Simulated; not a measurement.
Ts, configuration [Rn] 5f14 6d10 7s2 7p4 7d1 (a chosen configuration; the ground configuration is not known).

Calculated with a radial shooting solver on a logarithmic mesh with Libxc functionals: scalar-relativistic Kohn-Sham, exchange-only PBE, spin-polarised, spherical densities, finite nucleus; open shells are filled with parallel spins first (spin-orbit coupling, left out, can overturn this in heavy ions); Fermi nuclear charge, rms radius 6.13 fm (estimated from 0.836 A^(1/3) + 0.57 fm).

Energy parts (hartree):
total: -52880.7217
kinetic: 73094.9990
electron-nucleus: -143683.9127
Hartree: 18443.7652
exchange: -735.5733

Orbitals (lengths in bohr, moments of r in powers of bohr; r(max) is where P^2 peaks):
orbital  occ.  eigenvalue (hartree)      <r^4>    r(max)      <r^2>   <1/r>
1s up       1             -7984.955  4.632e-08  0.004617  0.0001193   211.7
1s down     1             -7984.954  4.632e-08  0.004617  0.0001193   211.7
2s up       1             -1663.929  5.446e-06   0.03127   0.001723   49.91
2s down     1             -1663.929  5.446e-06   0.03127   0.001723   49.91
2p up       3             -1206.320  7.365e-06   0.02996   0.001900   33.37
2p down     3             -1206.319  7.365e-06   0.02996   0.001900   33.37
3s up       1             -451.3144  0.0001966   0.09150    0.01134   17.51
3s down     1             -451.3139  0.0001966   0.09150    0.01134   17.51
3p up       3             -330.0336  0.0003175    0.1018    0.01422   13.09
3p down     3             -330.0331  0.0003175    0.1018    0.01422   13.09
3d up       5             -263.3103  0.0002612   0.08482    0.01228   11.66
3d down     5             -263.3099  0.0002612   0.08482    0.01228   11.66
4s up       1             -132.3360   0.003646    0.2033    0.05058   7.610
4s down     1             -132.3353   0.003646    0.2033    0.05058   7.610
4p up       3             -93.18432   0.006333    0.2319    0.06629   5.985
4p down     3             -93.18364   0.006333    0.2319    0.06629   5.985
4d up       5             -67.86089   0.007744    0.2351    0.07173   5.322
4d down     5             -67.86018   0.007744    0.2351    0.07173   5.322
4f up       7             -45.25676   0.006836    0.1973    0.06408   4.944
4f down     7             -45.25609   0.006835    0.1973    0.06408   4.944
5s up       1             -36.30583    0.05083    0.4030     0.1918   3.622
5s down     1             -36.30453    0.05083    0.4030     0.1918   3.622
5p up       3             -23.11712    0.09755    0.4683     0.2641   2.891
5p down     3             -23.11594    0.09754    0.4683     0.2641   2.891
5d up       5             -13.72419     0.1621    0.5136     0.3346   2.477
5d down     5             -13.72271     0.1620    0.5136     0.3346   2.477
5f up       7              -5.25591     0.3248    0.5554     0.4509   2.067
5f down     7              -5.25388     0.3246    0.5554     0.4508   2.067
6s up       1              -7.68234     0.7791    0.7831     0.7507   1.695
6s down     1              -7.67891     0.7790    0.7830     0.7507   1.695
6p up       3              -3.89769      1.947    0.9539      1.172   1.297
6p down     3              -3.89441      1.937    0.9540      1.170   1.298
6d up       5              -1.25951      6.684     1.180      2.074  0.9595
6d down     5              -1.24798      6.407     1.179      2.040  0.9657
7s up       1              -1.02469      22.10     1.677      3.895  0.6932
7s down     1              -0.98785      21.10     1.664      3.806  0.7033
7p up       3              -0.33692      114.5     2.341      8.536  0.4576
7p down     1              -0.27806      121.2     2.318      8.682  0.4581
7d up       1              -0.02238      12220     5.489      76.41  0.1658

The highest occupied level is 7d up at -0.609 eV. The electron density at the nucleus is 6.518e+07 e/bohr^3 (large components only). The density falls to 0.001 e/bohr^3 at r = 4.89 bohr. Spin moment in Bohr magnetons: 3.

Timing: the run behind this took 0.38 s on one thread (processor not recorded).
